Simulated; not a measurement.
```yaml
crystal:
  periodic: [false, false, false]
  atoms:
    - {symbol: In, position_ang: [0.281859, -1.015677, -1.037222]}
    - {symbol: In, position_ang: [-1.838141, -2.294795, 1.403841]}
    - {symbol: In, position_ang: [-0.576796, 2.465111, -1.081979]}
    - {symbol: In, position_ang: [2.650128, 0.871872, 0.349352]}
    - {symbol: As, position_ang: [-2.203709, -0.123463, -0.462161]}
    - {symbol: As, position_ang: [1.527585, 0.889102, -2.287426]}
    - {symbol: As, position_ang: [-0.785623, 0.513769, 1.529677]}
    - {symbol: As, position_ang: [0.944708, -1.305908, 1.585918]}
basis:
  gaussian: {orbitals: def2-TZVPD}
magnetization: {spin_polarized: true, initial_magnetization: 2}
hamiltonian: {xc: pbe0, dispersion: d4}
scf: {omitted_lower_state_checks: [starts]}
output: {orbitals: {seedname: orbitals}}
```

```sh
$ dft run in.yaml --threads 4 --pin off --events-out ev --progress --plain --max-ram 6963MiB
```

Does this run fit into the memory that it is given?

No. It has 440 basis functions, and the program plans for 10 GiB where 7 GiB are given.

Cost: the PBE0-D4/def2-TZVPD single point behind this (8 atoms in its input) lasted 20 s of wall time on 4 threads of Arm Neoverse N1. The host was shared, and the program was a development build.
